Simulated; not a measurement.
**Molecular dynamics of ClH$_{6}$NSi$_{2}$**

The input (input.yaml):

```yaml
crystal:
  periodic: [false, false, false]
  atoms:
    - { symbol: Si, position_ang: [0.059012, 0.061432, -0.050672] }
    - { symbol: Si, position_ang: [0.001165, -0.070093, 2.288329] }
    - { symbol: H, position_ang: [-1.385553, -0.372681, 2.771425] }
    - { symbol: H, position_ang: [0.922487, -1.164424, 2.747502] }
    - { symbol: H, position_ang: [0.459936, 1.224185, 2.895438] }
    - { symbol: "N", position_ang: [1.715849, 0.205014, -0.540553] }
    - { symbol: H, position_ang: [2.392151, -0.471199, -0.18204] }
    - { symbol: H, position_ang: [1.920059, 0.426479, -1.517154] }
    - { symbol: H, position_ang: [-0.655615, 1.242343, -0.629143] }
    - { symbol: Cl, position_ang: [-0.972093, -1.627754, -0.80763] }
basis:
  gaussian: { orbitals: "6-31G*" }
hamiltonian:
  xc: pbe
  dispersion: d4
md:
  timestep: 1.0
  n_steps: 69
  ensemble: nvt_langevin
  temperature: 1000.0
  initial_velocities: maxwell_boltzmann
  seed: 397770
  friction: 0.02
```

Run as:

```bash
$ dft run input.yaml --threads 1 --pin off --max-ram 2048MiB --backend cpu --events-out ev --progress --plain --runs-dir out
```

It starts from a relaxed structure.

Output, in part (step lines, the closing report, with atoms numbered from 0):

```
md step     0: t =     0.00 fs  T =   900.0 K  F+E_penalty+E_count = -29850.92933609 eV  E_kin = 1.163340 eV  (27 SCF iters)
[... lines left out ...]
Total energy: -29850.34015691 eV, -1096.9797674792 hartree
Atom 0 at     0.303945     0.029544     0.057635 Å, force    -1.101909     0.859710     0.209840 eV/Å
Atom 1 at     0.020093    -0.101795     2.429232 Å, force     2.086984    -1.221315    -0.116748 eV/Å
Atom 2 at    -0.390339    -1.380350     3.047505 Å, force    -0.310883    -0.652296    -0.398490 eV/Å
Atom 3 at     1.211815     0.105764     3.338957 Å, force     0.136480     0.409119    -0.385254 eV/Å
Atom 4 at    -0.978698     0.784793     2.828247 Å, force    -1.628129     1.666553     0.470328 eV/Å
Atom 5 at     1.928652     0.047825    -0.530295 Å, force    -0.768749    -0.107524     4.154918 eV/Å
Atom 6 at     2.491331    -0.648235    -0.057006 Å, force     0.527985    -0.260515     0.225658 eV/Å
Atom 7 at     2.087720    -0.022385    -1.460460 Å, force     0.598269    -0.059586    -4.212776 eV/Å
Atom 8 at    -0.345575     1.324341    -0.473399 Å, force     0.270937    -0.620135     0.237411 eV/Å
Atom 9 at    -1.036733    -1.497684    -0.557709 Å, force     0.189015    -0.014010    -0.184885 eV/Å
Dipole moment:     0.470705     0.044371    -0.133951 e Å
```

The steps, from the saved trajectory:

```csv
time (fs),T (K),potential energy less start (eV)
0,900,0.000
2,785,0.349
4,706,0.621
6,687,0.771
8,623,0.780
10,451,1.039
12,592,0.885
14,608,0.886
16,574,0.902
18,587,0.957
20,735,0.862
22,1168,0.478
24,963,0.753
26,741,1.082
28,703,1.061
30,754,0.954
32,1020,0.627
34,1065,0.485
36,1043,0.589
38,849,0.607
40,994,0.546
42,746,0.883
44,786,0.794
46,709,0.859
48,720,0.892
50,861,0.635
52,853,0.910
54,714,0.885
56,705,0.725
58,804,0.636
60,574,0.791
62,770,0.772
64,696,0.756
66,860,0.708
68,955,0.588
```

The run went to its last step. The mean temperature of the second half is 19 % below the set value. A run of 0.069 ps of so small a system gives no equilibrium averages.

The same pairs are bonded in the first frame and the last. Pairs count as bonded within 1.25 times the sum of covalent radii (0.12 Å more for H–H).

Last frame:

```xyz
10
Properties=species:S:1:pos:R:3
Si 0.304 0.029 0.058
Si 0.020 -0.102 2.429
H -0.390 -1.380 3.047
H 1.212 0.106 3.339
H -0.979 0.785 2.828
N 1.929 0.048 -0.530
H 2.491 -0.648 -0.057
H 2.088 -0.022 -1.460
H -0.346 1.324 -0.473
Cl -1.037 -1.498 -0.558
```

Time of the run: 2.9 min on 1 thread of Intel(R) Xeon(R) Platinum 8488C (Sapphire Rapids), on a shared host, peak memory 0.14 GiB.
